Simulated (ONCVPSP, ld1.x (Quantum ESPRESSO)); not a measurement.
## Pseudopotentials across the periodic table

Generated with ld1.x 7.5 (TM, RRKJ, ultrasoft, PAW), atompaw 4.2 or ONCVPSP 4.0.1. The cutoff is in Ry: for ld1.x and atompaw files where the sum of valence levels is converged to 10 mRy in a Bessel basis, for ONCV files where the hardest occupied wave has 1 mHa per electron of residual kinetic energy. The error is the largest all-electron minus pseudo excitation energy over each file’s own four to seven test configurations (ionisations up to +4, promotions, holes and added fractions of an electron), all of which were solved. The labels leave out finer settings (local radius, basis sizes, second energies), which also bear on the numbers. Spin-polarised tests are not counted. The rows are a selection from randomly drawn settings: files with unsolved tests, undetermined cutoffs or missed reference levels are left out.

A true bound ghost makes a file unfit for plane-wave use even where its test errors are small: the radial tests pick states by their node count and pass the ghost by.

```csv
element,potential,cutoff (Ry),largest error (meV),bound ghosts
N,"TM, PBEsol, scalar-relativistic, rc 0.95/1.50 (sp), local p, core correction yes, reference 2s2 2p2.75",55,+795,none
Sc,"ONCV, PBEsol, scalar-relativistic, rc 1.15/1.75/2.30/2.40 (spdf), local smoothed, core correction yes, reference 3s2 3p6 3d1, qcut 4.4/6.3/5.8/5.2, projectors 2/2/2/2",253,+286,f
Fe,"ONCV, PBE, non-relativistic, rc 0.80/1.15/1.55 (spd), local smoothed, core correction no, reference 3s2 3p6 3d5, qcut 8.1/10.9/8, projectors 2/2/2",486,+266,none
Rh,"ONCV, revPBE, scalar-relativistic, rc 1.70/1.70/1.55 (spd), local smoothed, core correction yes, reference 4s2 4p6 4d8 5p1, qcut 6.9/8.3/12.3, projectors 2/2/2",55,-20,none
La,"ONCV, LDA (Perdew-Wang 92), scalar-relativistic, rc 2.30/2.15/3.30/3.20 (spdf), local smoothed, core correction yes, reference 5s2 5p6 5d1 6s1.5, qcut 5.9/6.1/5.5/3.7, projectors 2/2/2/2",25,-62,none
Dy,"ONCV, PBEsol, scalar-relativistic, rc 1.95/1.95/2.05 (spd), local smoothed, core correction yes, reference 5s2 5p6 5d1 6s0.5, qcut 6.6/6.7/4.5, projectors 2/1/2",30,-337,none
Ir,"RRKJ, LDA (PZ), scalar-relativistic, rc 0.96/1.76/2.02/2.14 (spdf), local s, core correction yes, reference 5s2 5p6 5d6 6s0 6p0",140,+240,none
Ra,"ONCV, LDA (Perdew-Wang 92), scalar-relativistic, rc 2.95/2.90/3.20 (spd), local smoothed, core correction no, reference 6s2 6p6 7s1.5, qcut 4.9/4.5/3, projectors 2/2/2",13,-2.7,none
```

(1) Fill in the row for C: ONCV, PBE, scalar-relativistic, rc 0.90/1.70/1.40 (spd), local s, core correction yes, reference 2s2 2p2, qcut 8.7/6.6/6.9, projectors 0/2/2.

(2) Fill in the row for Cl: TM, LDA (PZ), scalar-relativistic, rc 1.30/1.25 (sp), local s, core correction yes, reference 3s2 3p3.5.

Answers

(1) cutoff 39 Ry, largest error +558 meV, bound ghosts: none.

(2) cutoff 55 Ry, largest error +35 meV, bound ghosts: none.

Run times: 10 timed runs behind this took 2 to 5.6 s of wall time each (median 3.9 s), on one thread (processor not recorded).
